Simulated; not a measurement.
CH7BFNSi (`BC[SiH](N)F`). The species carries charge 0 and has multiplicity 1.

```xyz
12

B    -0.234   -0.642    1.975
C    -0.048    0.444    0.904
Si   -0.101   -0.327   -0.800
N     0.306    0.846   -1.959
F     0.904   -1.581   -0.780
H    -1.333   -1.023    2.265
H     0.708   -1.158    2.502
H     0.913    0.966    0.958
H    -0.868    1.170    0.865
H    -1.424   -0.878   -1.165
H     0.097    0.705   -2.933
H     1.079    1.478   -1.833
```

(1) List the harmonic frequencies (cm⁻¹, unscaled) at PBE0-D4/def2-TZVP. (Best estimate.)

(2) Is this a minimum?

(3) Give the ideal-gas thermochemistry at 298.15 K and 1 bar (rigid rotor, harmonic oscillator; point group C1, symmetry number 1).

(4) And at 400, 500, 600, 800 and 1000 K?

Results:

(1) The calculation gave: 48, 139, 188, 217, 282, 307, 336, 380, 645, 665, 708, 827, 840, 890, 914, 919, 961, 1043, 1076, 1108, 1256, 1420, 1583, 2252, 2576, 2655, 3045, 3110, 3611, 3705.

(2) Yes, all 30 modes are real.

(3) Zero-point energy 225.5 kJ/mol; H(298) − E = 248.6 kJ/mol; entropy 356.7 J/(mol·K), of which translation 165.1, rotation 110.8, vibration 80.7; G(298) − E = 142.2 kJ/mol. Modes under 100 cm⁻¹ are hindered rotations or soft bends, so the harmonic entropy is rough.

(4) 
```csv
T (K),H − E (kJ/mol),S (J/mol/K),G − E (kJ/mol)
400,262.2,395.9,103.9
500,277.8,430.7,62.5
600,295.2,462.2,17.8
800,333.7,517.5,-80.3
1000,376.1,564.7,-188.6
```

Wall-clock times of runs on this molecule (12 atoms): PBE0-D4/def2-TZVP relaxation, 28 s; PBE0-D4/def2-TZVP vibrational analysis, 78 s. They ran on 4 threads of Intel Xeon 6975P-C. The hosts were shared with other jobs. The program was a development build.
